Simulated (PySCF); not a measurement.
**Finite-field polarisability of Zn⁺ (zinc, charge +1)**

[Ar] 3d10 4s1, 2S determinant. Computed with PySCF 2.14 in x2c-TZVPPall with one added diffuse shell each of s, p, d, f type (7s6p5d3f1g, 80 functions), with scalar relativity by spin-free X2C-1e. Frozen: [Ar]. Energy changes in a uniform field (μhartree):

```
axis  F (au)        HF       MP2      CCSD   CCSD(T)
   x  0.0029   -99.659   -77.715   -83.493   -82.182
   x  0.0058  -398.617  -310.956  -334.005  -328.765
```

Q: Derive α along x at CCSD(T) from the two fields.

A: With ΔE = −αF²/2 − γF⁴/24, α = −(16 ΔE(F) − ΔE(2F))/(6F²) = 19.54 bohr³.

Q: And the mean polarisability at each level?

A: HF 23.70, MP2 18.48, CCSD 19.86, CCSD(T) 19.54 bohr³.

Time and hardware: the PySCF run behind this needed 93 s (wall time) on one thread of Arm Neoverse V1. The host was shared, so the time is rough. Work shared with other runs, such as the integrals, isn't counted.
